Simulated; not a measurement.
Values are calculated unless marked as measured or tabulated.
All-electron atom: the boron ion B3+ in [He].

Level of theory: non-relativistic Kohn-Sham, Wu-Cohen GGA, spin-unpolarised, spherical densities, point nucleus (a radial shooting solver on a logarithmic mesh with Libxc functionals).

Energy parts (hartree):
| part | energy |
|---|---|
| total | -21.92411 |
| kinetic | 21.87895 |
| electron-nucleus | -46.75067 |
| Hartree | 5.77357 |
| exchange-correlation | -2.82596 |

Orbitals (lengths in bohr, moments of r in powers of bohr; r(90%) holds 90 % of the orbital's charge):
| orbital | occ. | eigenvalue (hartree) | r(90%) | <1/r> | <r^2> |
|---|---|---|---|---|---|
| 1s | 2 | -8.48163 | 0.587 | 4.675 | 0.1446 |

The highest occupied level is 1s at -230.80 eV. For comparison, the ionisation energy in NIST's Atomic Spectra Database is 259.37 eV (theoretical). In exact Kohn-Sham theory the highest level is minus the ionisation energy, but local and semilocal functionals leave it too shallow, through self-interaction and a potential that decays too fast; potentials with the right tail come closer. The electron density at the nucleus is 69.77 e/bohr^3. Virial ratio -V/T = 2.00206.

Run time: the calculation behind this took 0.02 s (wall time) on one thread (processor not recorded).
